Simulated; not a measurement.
A nudged elastic band was laid between two geometries of ClF$_{3}$H$_{4}$OSiZr (11 atoms, charge 0, multiplicity 1).

Level of theory: RKS PBE-D4/def2-SVP.

```json
{
  "movable images": "5",
  "climbing image": "yes",
  "spring": "5.0 eV/Å²",
  "optimiser": "quadratic models (default)",
  "start path": "through a guess of the saddle point",
  "force threshold": "0.05 eV/Å",
  "iteration limit": "60",
  "end points": "relaxed"
}
```

Image 0:

```xyz
11
Properties=species:S:1:pos:R:3
Zr -0.044 0.106 0.060
Cl 0.315 -0.069 2.440
F 1.772 -0.061 -0.507
F -0.510 1.857 -0.539
F -0.798 -1.292 -1.039
O -2.230 -0.128 0.888
Si -3.528 -1.031 0.173
H -3.231 -2.497 0.226
H -4.746 -0.720 0.993
H -3.657 -0.517 -1.221
H -2.199 -0.079 1.866
```

Image 6:

```xyz
11
Properties=species:S:1:pos:R:3
Zr -0.238 0.053 -0.267
Cl -0.494 0.790 2.602
F 1.305 -0.910 0.326
F 0.007 1.932 -0.528
F -0.487 -0.593 -2.045
O -2.000 -0.506 0.516
Si -3.528 -1.191 0.237
H -3.373 -2.650 -0.080
H -4.343 -1.020 1.486
H -4.191 -0.484 -0.910
H -1.514 0.146 2.002
```

Which bonds break or form, and what moves?

Bonds broken: O6–H11. Bonds formed: Cl2–H11.

What energy profile does the band end with?

The forces met the threshold. The highest image is number 5 of 0 to 6, 0.61 eV above the first end and 0.00 eV above the last; the last end lies 0.61 eV above the first. The top lies less than 8 meV above the higher end, about what the thresholds resolve: that end is a shoulder or a very shallow well. A vibrational analysis at the climbing image gives one clearly imaginary mode, 128i cm⁻¹: a first-order saddle point. The orbitals stay closed-shell, which can raise the energy where a bond breaks towards radicals; this wasn't checked here.

```
image  path coordinate (Å)  energy (eV)  O6–H11 (Å)  Cl2–H11 (Å)
    0                 0.00         0.00        0.98         2.58
    1                 0.67         0.02        0.98         2.51
    2                 1.34         0.05        0.98         2.42
    3                 2.01         0.08        0.99         2.28
    4                 2.68         0.23        1.03         1.93
    5                 3.35         0.61        1.47         1.41
    6                 3.63         0.61        1.69         1.35
```

What is the geometry of the highest image?


```xyz
11
Properties=species:S:1:pos:R:3:forces:R:3
Zr -0.220 0.085 -0.207 0.01 0.01 0.00
Cl -0.508 0.760 2.548 0.01 0.00 0.01
F 1.363 -0.873 0.268 0.00 0.00 0.00
F 0.043 1.943 -0.560 0.00 0.00 0.00
F -0.597 -0.603 -1.946 0.00 0.00 0.00
O -2.004 -0.501 0.605 0.00 0.02 0.01
Si -3.524 -1.187 0.257 0.00 -0.02 -0.02
H -3.350 -2.643 -0.064 0.00 0.00 0.01
H -4.383 -1.023 1.477 0.00 0.00 0.00
H -4.131 -0.471 -0.914 -0.01 0.01 0.01
H -1.544 0.081 1.877 -0.02 -0.01 -0.02
```

Time of the run: 2.2 min on 4 threads of Intel(R) Xeon(R) Platinum 8488C (Sapphire Rapids) (shared host), peak memory 0.24 GiB.
